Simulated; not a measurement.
Problem. The mean radii <r> (bohr) of the occupied orbitals of an atom or ion are listed with their occupations. Method: Dirac Kohn-Sham, exchange-only B88, spin-unpolarised, spherical densities, finite nucleus; Fermi nuclear charge, rms radius of each element as measured or else 0.836 A^(1/3) + 0.57 fm; computed with a radial shooting solver on a logarithmic mesh with Libxc functionals.

orbital      occ.       <r>
1s1/2           2  0.009487
2s1/2           2   0.03886
2p1/2           2   0.02992
2p3/2           4   0.04369
3s1/2           2    0.1034
3p1/2           2   0.09523
3p3/2           4    0.1198
3d3/2           4    0.1020
3d5/2           6    0.1085
4s1/2           2    0.2219
4p1/2           2    0.2170
4p3/2           4    0.2615
4d3/2           4    0.2527
4d5/2           6    0.2644
4f5/2           6    0.2434
4f7/2           8    0.2488
5s1/2           2    0.4378
5p1/2           2    0.4436
5p3/2           4    0.5302
5d3/2           4    0.5584
5d5/2           6    0.5837
6s1/2           2    0.8862
6p1/2           2    0.9400
5f5/2           6    0.6668
5f7/2           8    0.6826
6p3/2           4     1.167
6d3/2           4     1.490
7s1/2           2     2.189
6d5/2           6     1.607
7p1/2    0.666667     2.742
7p3/2     1.33333     4.179

Name the element and its charge. Open shells, if any, are shared by 2j + 1.

Solution. Z = 114, flerovium, charge 0: Fl in [Rn] 5f14 6d10 7s2 7p2. The 1s radius gives Z: for a bare nucleus <r> = (2 gamma + 1)/(2Z) with gamma = sqrt(1 - (Z/c)^2), 0.009254 bohr for Z = 114, and screening makes it slightly larger (0.009487 here). The occupations add up to 114, and the charge is Z minus that.

Run time: the run behind this needed 0.31 s of wall time on one thread (processor not recorded).
